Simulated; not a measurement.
All-electron atom: Pu+ in [Rn] 5f6 7s1.

All-electron calculation, Dirac Kohn-Sham, PBEsol, spin-unpolarised, spherical densities, point nucleus; open shells fill j = l - 1/2 first. Program: a radial shooting solver on a logarithmic mesh with Libxc functionals.

Energy parts (hartree):
part                       energy
total                 -29684.7109
kinetic                36886.7872
electron-nucleus      -77104.5352
Hartree                11024.1768
exchange-correlation    -491.1397

Orbitals (lengths in bohr, moments of r in powers of bohr; <r^-3> diverges for s and p1/2):
orbital,occ.,eigenvalue (hartree),<1/r>,<r^-3>,<r^2>
1s1/2,2,-4485.971,128.0,-,0.0002458
2s1/2,2,-844.7444,32.50,-,0.003609
2p1/2,2,-814.9069,32.36,-,0.002477
2p3/2,4,-658.2483,23.36,38200,0.003640
3s1/2,2,-214.7856,11.78,-,0.02337
3p1/2,2,-201.2685,11.67,-,0.02096
3p3/2,4,-164.9661,9.285,9563,0.02706
3d3/2,4,-143.8302,9.190,1706,0.02025
3d5/2,6,-136.5580,8.721,1296,0.02186
4s1/2,2,-55.49160,5.051,-,0.1079
4p1/2,2,-49.37404,4.934,-,0.1074
4p3/2,4,-39.80289,4.115,2553,0.1345
4d3/2,4,-30.14318,3.938,429.4,0.1331
4d5/2,6,-28.39645,3.773,317.2,0.1416
4f5/2,6,-15.68319,3.515,79.37,0.1335
4f7/2,8,-15.21949,3.453,74.07,0.1377
5s1/2,2,-12.53311,2.256,-,0.4577
5p1/2,2,-10.12160,2.142,-,0.4954
5p3/2,4,-7.79423,1.834,617.7,0.6215
5d3/2,4,-4.28201,1.611,86.47,0.7810
5d5/2,6,-3.93697,1.548,62.83,0.8355
6s1/2,2,-2.01062,0.9397,-,2.260
6p1/2,2,-1.31983,0.8270,-,2.868
6p3/2,4,-0.95789,0.6951,90.47,3.879
7s1/2,1,-0.32713,0.3332,-,15.88
5f5/2,6,-0.30270,0.9755,6.741,2.507
5f7/2,0,-0.26583,0.9412,6.014,2.763

The highest occupied level is 5f5/2 at -8.237 eV. The density falls to 0.001 e/bohr^3 at r = 4.58 bohr. Summed over all electrons, <r^2> = 73.91 bohr^2, which gives a Langevin (diamagnetic) susceptibility term of -58.5 x 10^-6 cm^3/mol.

Run time: the run behind this needed 0.22 s of wall time on one thread (processor not recorded).
